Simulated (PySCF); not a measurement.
Below is a simulated gas-phase C 1s photoelectron spectrum of C6H20Al2N2 ((Me2Al-mu-NHMe)2).

Every computed line was given a Gaussian of 1.0 eV full width at half maximum and an area set by the number of equivalent atoms; the highest printed point is 100. Computed with delta-SCF UKS SCAN, pcX-2 on the ionised atom, pcseg-1 elsewhere, spin-free X2C in PySCF 2.14.0.

binding energy (eV), intensity and a bar:
```
    287.6          0 
    287.7          0 
    287.8          1 
    287.9          2 #
    288.0          4 #
    288.1          7 ##
    288.2         11 ###
    288.3         18 #####
    288.4         27 ########
    288.5         38 ###########
    288.6         51 ###############
    288.7         65 ####################
    288.8         79 ########################
    288.9         90 ###########################
    289.0         98 #############################
    289.1        100 ##############################
    289.2         97 #############################
    289.3         89 ###########################
    289.4         77 #######################
    289.5         63 ###################
    289.6         49 ###############
    289.7         36 ###########
    289.8         25 #######
    289.9         16 #####
    290.0         10 ###
    290.1          6 ##
    290.2          3 #
    290.3          2 #
    290.4          2 
    290.5          2 #
    290.6          3 #
    290.7          5 #
    290.8          8 ##
    290.9         12 ####
    291.0         17 #####
    291.1         24 #######
    291.2         31 #########
    291.3         38 ###########
    291.4         44 #############
    291.5         48 ##############
    291.6         50 ###############
    291.7         49 ###############
    291.8         46 ##############
    291.9         40 ############
    292.0         33 ##########
    292.1         26 ########
    292.2         20 ######
    292.3         14 ####
    292.4          9 ###
    292.5          6 ##
    292.6          3 #
    292.7          2 #
    292.8          1 
    292.9          1 
    293.0          0 
    293.1          0
```

Count the maxima, the lines and the sites behind this envelope.

The curve has 2 maxima (at 289.1 and 291.6 eV). Under it lie 2 lines from 2 inequivalent carbon sites.

Decompose the envelope and assign each component. Bonds: Al1–C2, Al1–C3, Al1–N4, Al1–N9, N4–C5, N4–Al6, Al6–C7, Al6–C8, Al6–N9, N9–C10. Hydrogens: H11, H12, H13 on C2; H14, H15, H16 on C3; H17 on N4; H18, H19, H20 on C5; H21, H22, H23 on C7; H24, H25, H26 on C8; H27 on N9; H28, H29, H30 on C10.

```
position (eV)  relative area  line        atoms                  environment
       289.09              4  C 1s  C2/C3/C7/C8  carbon bonded to Al and 3 H
       291.62              2  C 1s       C5/C10   carbon bonded to N and 3 H
```

What are the centre and the root-mean-square width of the whole band?

The area-weighted mean of the lines is 289.93 eV. Their own spread about it is 1.19 eV (rms) and each Gaussian has σ = 1.0/2.355 = 0.42 eV; the variances add, which gives 1.27 eV.

The listed C 1s values span 2.53 eV, from C2/C3/C7/C8 (bonded to 3 H and Al) to C5/C10 (bonded to N and 3 H).

Shake-up satellites, vibrational structure and lifetime widths aren't simulated. Topologically equivalent atoms share the value of their first member; where this conformer doesn't relate them by symmetry, their own values could differ. Geometry: PBE0-D3(BJ)/def2-SVP, one conformer, isolated molecule.

Cost: the PySCF run behind this (30 atoms in its input) took 1.7 min of wall time on 2 threads of AMD EPYC 7R43, with a peak memory of 1.6 GiB. The host was shared with other jobs.
